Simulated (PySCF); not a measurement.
C₅H₅, charge +1, singlet, geometry from GFN2-xTB (a state made from the parent by changing its charge), with bond 9-4 at 2.0 times its length; DF-CAMB3LYP/pcseg-1 run with PySCF.

PySCF was given this input:
```python
from pyscf import gto, scf, dft

mol = gto.M(
    atom='''
C     0.500745    0.818192   -0.329882
C    -0.705862    1.170094   -0.088733
C    -1.009651   -0.279132    0.338490
C     0.262979   -1.107492    0.193110
C     1.271335   -0.335880   -0.262403
H    -1.359705    2.012629   -0.113411
H    -1.348749   -0.270467    1.378817
H    -1.802422   -0.671869   -0.305416
H     0.322666   -3.203402    0.676549
H     2.300774   -0.509533   -0.498311
''',
    basis='pcseg-1',
    charge=1,
    spin=0,
    verbose=4,
)

mf = dft.RKS(mol)
mf.xc = 'camb3lyp'
mf.diis = False
mf.max_cycle = 100
mf = mf.density_fit(auxbasis='def2-universal-jkfit')
mf.kernel()
```

What the program printed (banner, timings and long lists left out):

```
PySCF version 2.14.0

[INPUT] verbose = 4
[INPUT] num. atoms = 10
[INPUT] num. electrons = 34
[INPUT] charge = 1
[INPUT] spin (= nelec alpha-beta = 2S) = 0
[INPUT] symmetry False subgroup None
[INPUT] Mole.unit = angstrom
[INPUT] Symbol           X                Y                Z      unit          X                Y                Z       unit  Magmom
[...]
nuclear repulsion = 147.801945160577
number of shells = 25
number of NR pGTOs = 160
number of NR cGTOs = 95
basis = pcseg-1
ecp = {}

******** <class 'pyscf.df.df_jk.DFRKS'> ********
method = DFRKS
initial guess = minao
damping factor = 0
level_shift factor = 0
DIIS disabled
SCF conv_tol = 1e-09
SCF conv_tol_grad = None
SCF max_cycles = 100
direct_scf = False
XC library pyscf.dft.libxc version 7.1.2
    S. Lehtola, C. Steigemann, M. J. T. Oliveira, and M. A. L. Marques,  SoftwareX 7, 1–5 (2018)
XC functionals = camb3lyp
    T. Yanai, D. P. Tew, and N. C. Handy,  Chem. Phys. Lett. 393, 51 (2004)
radial grids:
    Treutler-Ahlrichs [JCP 102, 346 (1995); DOI:10.1063/1.469408] (M4) radial grids

becke partition: Becke, JCP 88, 2547 (1988); DOI:10.1063/1.454033
pruning grids: <function nwchem_prune>
grids dens level: 3
symmetrized grids: False
atomic radii adjust function: <function treutler_atomic_radii_adjust>
small_rho_cutoff = 0
Set gradient conv threshold to 3.16228e-05
Initial guess from minao.
tot grids = 119632
******** <class 'pyscf.df.df.DF'> ********
auxbasis = def2-universal-jkfit
Create RSH-DF object <pyscf.df.df.DF object> for omega=0.33
******** <class 'pyscf.df.df.DF'> ********
auxbasis = auxmol.basis = def2-universal-jkfit
init E= -194.062713665983
[...]
cycle= 1 E= -192.73724271279  delta_E= 1.33  |g|= 0.346  |ddm|= 3.25
[...]
cycle= 2 E= -192.740340330308  delta_E= -0.0031  |g|= 0.374  |ddm|= 0.709
[...]
cycle= 3 E= -192.706155543263  delta_E= 0.0342  |g|= 0.503  |ddm|= 0.73
[...]
cycle= 4 E= -192.612749466177  delta_E= 0.0934  |g|= 0.783  |ddm|= 1.05
[...]
cycle= 5 E= -192.391155759802  delta_E= 0.222  |g|= 1.15  |ddm|= 1.59
[...]
cycle= 6 E= -191.696015650745  delta_E= 0.695  |g|=    2  |ddm|= 2.42
[...]
cycle= 7 E= -190.546686469391  delta_E= 1.15  |g|= 2.62  |ddm|= 3.76
[...]
cycle= 8 E= -183.487522955884  delta_E= 7.06  |g|= 4.74  |ddm|= 5.36
[...]
cycle= 9 E= -150.128773702473  delta_E= 33.4  |g|=  8.1  |ddm|= 52.8
[...]
cycle= 10 E= -138.776146772248  delta_E= 11.4  |g|= 10.4  |ddm|= 53.5
[...]
cycle= 11 E= -144.162266603779  delta_E= -5.39  |g|= 8.71  |ddm|= 22.4
[...]
cycle= 12 E= -139.692240222228  delta_E= 4.47  |g|= 10.2  |ddm|= 22.7
[...]
cycle= 13 E= -144.102257365019  delta_E= -4.41  |g|= 8.52  |ddm|= 20.5
[...]
cycle= 14 E= -140.702643648566  delta_E=  3.4  |g|= 9.96  |ddm|= 20.5
[...]
cycle= 15 E= -144.055121188446  delta_E= -3.35  |g|=  8.5  |ddm|= 20.3
[...]
cycle= 16 E= -140.904933165115  delta_E= 3.15  |g|=  9.9  |ddm|= 20.3
[...]
cycle= 17 E= -144.043265640762  delta_E= -3.14  |g|= 8.49  |ddm|= 20.3
[...]
cycle= 18 E= -140.944267643735  delta_E=  3.1  |g|= 9.89  |ddm|= 20.3
[...]
cycle= 19 E= -144.040822427657  delta_E= -3.1  |g|= 8.49  |ddm|= 20.3
[...]
cycle= 20 E= -140.95195107293  delta_E= 3.09  |g|= 9.89  |ddm|= 20.3
[...]
cycle= 21 E= -144.040337649236  delta_E= -3.09  |g|= 8.49  |ddm|= 20.3
[...]
cycle= 22 E= -140.95345163743  delta_E= 3.09  |g|= 9.89  |ddm|= 20.3
[...]
cycle= 23 E= -144.040242440785  delta_E= -3.09  |g|= 8.49  |ddm|= 20.3
[...]
cycle= 24 E= -140.953744236266  delta_E= 3.09  |g|= 9.89  |ddm|= 20.3
[...]
cycle= 25 E= -144.040223826335  delta_E= -3.09  |g|= 8.49  |ddm|= 20.3
[...]
cycle= 26 E= -140.95380121861  delta_E= 3.09  |g|= 9.89  |ddm|= 20.3
[...]
cycle= 27 E= -144.040220195979  delta_E= -3.09  |g|= 8.49  |ddm|= 20.3
[...]
cycle= 28 E= -140.953812306517  delta_E= 3.09  |g|= 9.89  |ddm|= 20.3
[...]
cycle= 29 E= -144.04021948897  delta_E= -3.09  |g|= 8.49  |ddm|= 20.3
[...]
cycle= 30 E= -140.95381446297  delta_E= 3.09  |g|= 9.89  |ddm|= 20.3
[...]
cycle= 31 E= -144.040219351402  delta_E= -3.09  |g|= 8.49  |ddm|= 20.3
[...]
cycle= 32 E= -140.953814882244  delta_E= 3.09  |g|= 9.89  |ddm|= 20.3
[...]
cycle= 33 E= -144.040219324649  delta_E= -3.09  |g|= 8.49  |ddm|= 20.3
[...]
cycle= 34 E= -140.953814963749  delta_E= 3.09  |g|= 9.89  |ddm|= 20.3
[...]
cycle= 35 E= -144.040219319445  delta_E= -3.09  |g|= 8.49  |ddm|= 20.3
[...]
cycle= 36 E= -140.953814979591  delta_E= 3.09  |g|= 9.89  |ddm|= 20.3
[...]
cycle= 37 E= -144.040219318436  delta_E= -3.09  |g|= 8.49  |ddm|= 20.3
[...]
cycle= 38 E= -140.953814982669  delta_E= 3.09  |g|= 9.89  |ddm|= 20.3
[...]
cycle= 39 E= -144.040219318238  delta_E= -3.09  |g|= 8.49  |ddm|= 20.3
[...]
cycle= 40 E= -140.953814983266  delta_E= 3.09  |g|= 9.89  |ddm|= 20.3
[...]
cycle= 41 E= -144.040219318198  delta_E= -3.09  |g|= 8.49  |ddm|= 20.3
[...]
cycle= 42 E= -140.953814983383  delta_E= 3.09  |g|= 9.89  |ddm|= 20.3
[...]
cycle= 43 E= -144.040219318189  delta_E= -3.09  |g|= 8.49  |ddm|= 20.3
[...]
cycle= 44 E= -140.953814983404  delta_E= 3.09  |g|= 9.89  |ddm|= 20.3
[...]
cycle= 45 E= -144.040219318191  delta_E= -3.09  |g|= 8.49  |ddm|= 20.3
[...]
cycle= 46 E= -140.953814983409  delta_E= 3.09  |g|= 9.89  |ddm|= 20.3
[...]
cycle= 47 E= -144.040219318189  delta_E= -3.09  |g|= 8.49  |ddm|= 20.3
[...]
cycle= 48 E= -140.95381498341  delta_E= 3.09  |g|= 9.89  |ddm|= 20.3
[...]
cycle= 49 E= -144.040219318187  delta_E= -3.09  |g|= 8.49  |ddm|= 20.3
[...]
cycle= 50 E= -140.95381498341  delta_E= 3.09  |g|= 9.89  |ddm|= 20.3
[...]
cycle= 51 E= -144.040219318189  delta_E= -3.09  |g|= 8.49  |ddm|= 20.3
[...]
cycle= 52 E= -140.953814983411  delta_E= 3.09  |g|= 9.89  |ddm|= 20.3
[...]
cycle= 53 E= -144.040219318188  delta_E= -3.09  |g|= 8.49  |ddm|= 20.3
[...]
cycle= 54 E= -140.95381498341  delta_E= 3.09  |g|= 9.89  |ddm|= 20.3
[...]
cycle= 55 E= -144.040219318188  delta_E= -3.09  |g|= 8.49  |ddm|= 20.3
[...]
cycle= 56 E= -140.953814983411  delta_E= 3.09  |g|= 9.89  |ddm|= 20.3
[...]
cycle= 57 E= -144.040219318189  delta_E= -3.09  |g|= 8.49  |ddm|= 20.3
[...]
cycle= 58 E= -140.95381498341  delta_E= 3.09  |g|= 9.89  |ddm|= 20.3
[...]
cycle= 59 E= -144.040219318188  delta_E= -3.09  |g|= 8.49  |ddm|= 20.3
[...]
cycle= 60 E= -140.95381498341  delta_E= 3.09  |g|= 9.89  |ddm|= 20.3
[...]
cycle= 61 E= -144.040219318189  delta_E= -3.09  |g|= 8.49  |ddm|= 20.3
[...]
cycle= 62 E= -140.95381498341  delta_E= 3.09  |g|= 9.89  |ddm|= 20.3
[...]
cycle= 63 E= -144.040219318188  delta_E= -3.09  |g|= 8.49  |ddm|= 20.3
[...]
cycle= 64 E= -140.95381498341  delta_E= 3.09  |g|= 9.89  |ddm|= 20.3
[...]
cycle= 65 E= -144.040219318189  delta_E= -3.09  |g|= 8.49  |ddm|= 20.3
[...]
cycle= 66 E= -140.953814983411  delta_E= 3.09  |g|= 9.89  |ddm|= 20.3
[...]
cycle= 67 E= -144.040219318188  delta_E= -3.09  |g|= 8.49  |ddm|= 20.3
[...]
cycle= 68 E= -140.95381498341  delta_E= 3.09  |g|= 9.89  |ddm|= 20.3
[...]
cycle= 69 E= -144.040219318188  delta_E= -3.09  |g|= 8.49  |ddm|= 20.3
[...]
cycle= 70 E= -140.95381498341  delta_E= 3.09  |g|= 9.89  |ddm|= 20.3
[...]
cycle= 71 E= -144.040219318188  delta_E= -3.09  |g|= 8.49  |ddm|= 20.3
[...]
cycle= 72 E= -140.95381498341  delta_E= 3.09  |g|= 9.89  |ddm|= 20.3
[...]
cycle= 73 E= -144.040219318188  delta_E= -3.09  |g|= 8.49  |ddm|= 20.3
[...]
cycle= 74 E= -140.953814983411  delta_E= 3.09  |g|= 9.89  |ddm|= 20.3
[...]
cycle= 75 E= -144.040219318189  delta_E= -3.09  |g|= 8.49  |ddm|= 20.3
[...]
cycle= 76 E= -140.95381498341  delta_E= 3.09  |g|= 9.89  |ddm|= 20.3
[...]
cycle= 77 E= -144.040219318188  delta_E= -3.09  |g|= 8.49  |ddm|= 20.3
[...]
cycle= 78 E= -140.95381498341  delta_E= 3.09  |g|= 9.89  |ddm|= 20.3
[...]
cycle= 79 E= -144.040219318188  delta_E= -3.09  |g|= 8.49  |ddm|= 20.3
[...]
cycle= 80 E= -140.953814983411  delta_E= 3.09  |g|= 9.89  |ddm|= 20.3
[...]
cycle= 81 E= -144.040219318189  delta_E= -3.09  |g|= 8.49  |ddm|= 20.3
[...]
cycle= 82 E= -140.95381498341  delta_E= 3.09  |g|= 9.89  |ddm|= 20.3
[...]
cycle= 83 E= -144.040219318187  delta_E= -3.09  |g|= 8.49  |ddm|= 20.3
[...]
cycle= 84 E= -140.953814983411  delta_E= 3.09  |g|= 9.89  |ddm|= 20.3
[...]
cycle= 85 E= -144.040219318189  delta_E= -3.09  |g|= 8.49  |ddm|= 20.3
[...]
cycle= 86 E= -140.95381498341  delta_E= 3.09  |g|= 9.89  |ddm|= 20.3
[...]
cycle= 87 E= -144.040219318188  delta_E= -3.09  |g|= 8.49  |ddm|= 20.3
[...]
cycle= 88 E= -140.95381498341  delta_E= 3.09  |g|= 9.89  |ddm|= 20.3
[...]
cycle= 89 E= -144.040219318188  delta_E= -3.09  |g|= 8.49  |ddm|= 20.3
[...]
cycle= 90 E= -140.95381498341  delta_E= 3.09  |g|= 9.89  |ddm|= 20.3
[...]
cycle= 91 E= -144.040219318189  delta_E= -3.09  |g|= 8.49  |ddm|= 20.3
[...]
cycle= 92 E= -140.953814983411  delta_E= 3.09  |g|= 9.89  |ddm|= 20.3
[...]
cycle= 93 E= -144.040219318188  delta_E= -3.09  |g|= 8.49  |ddm|= 20.3
[...]
cycle= 94 E= -140.95381498341  delta_E= 3.09  |g|= 9.89  |ddm|= 20.3
[...]
cycle= 95 E= -144.040219318187  delta_E= -3.09  |g|= 8.49  |ddm|= 20.3
[...]
cycle= 96 E= -140.95381498341  delta_E= 3.09  |g|= 9.89  |ddm|= 20.3
[...]
cycle= 97 E= -144.040219318189  delta_E= -3.09  |g|= 8.49  |ddm|= 20.3
[...]
cycle= 98 E= -140.953814983411  delta_E= 3.09  |g|= 9.89  |ddm|= 20.3
[...]
cycle= 99 E= -144.040219318188  delta_E= -3.09  |g|= 8.49  |ddm|= 20.3
[...]
cycle= 100 E= -140.95381498341  delta_E= 3.09  |g|= 9.89  |ddm|= 20.3
SCF not converged.
SCF energy = -140.95381498341
```

The run did not converge; its last values are not results.
